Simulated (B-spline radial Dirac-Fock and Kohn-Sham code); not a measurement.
ΔSCF core binding energies without Breit or QED terms, calculated with a radial finite-basis atomic code.

A sound run for mendelevium as Md⁷⁺, [Rn] 5f8: The ground state converged in 10 iterations, with total energy -35781.38209 Ha, virial ratio 1.77189 and highest orbital energy -119.63 eV. ΔSCF binding energies: K (1s) 146673.1 eV, L3 (2p3/2) 21561.2 eV, M5 (3d5/2) 4754.5 eV.

A second run, with one unsound setting: The ground state converged in 11 iterations, with total energy -15611.09369 Ha, virial ratio 2.75480 and highest orbital energy -75.38 eV. ΔSCF binding energies: K (1s) 12277.6 eV, L3 (2p3/2) 7968.1 eV, M5 (3d5/2) 4121.0 eV.

```
iter   energy (Ha)        error
   1   -15088.98931447  1.65e+01
   2   -15451.09899445  5.46e+00
   3   -15597.55870546  1.23e+00
   4   -15610.18029039  2.43e-01
   5   -15610.90436582  1.43e-01
   6   -15611.09331837  8.26e-03
   7   -15611.09366076  1.52e-03
   8   -15611.09368827  3.02e-04
   9   -15611.09368906  2.50e-05
  11   -15611.09368907  7.51e-08
```

Question: Which fault fits the second run best?
A. nuclear radius in wrong units
B. speed of light below Z
C. damping too heavy
D. functional not served

Answer: A. The input had radius_factor = 1000.0: radius_factor inflates the nucleus far beyond its size, which weakens the binding of the inner electrons.
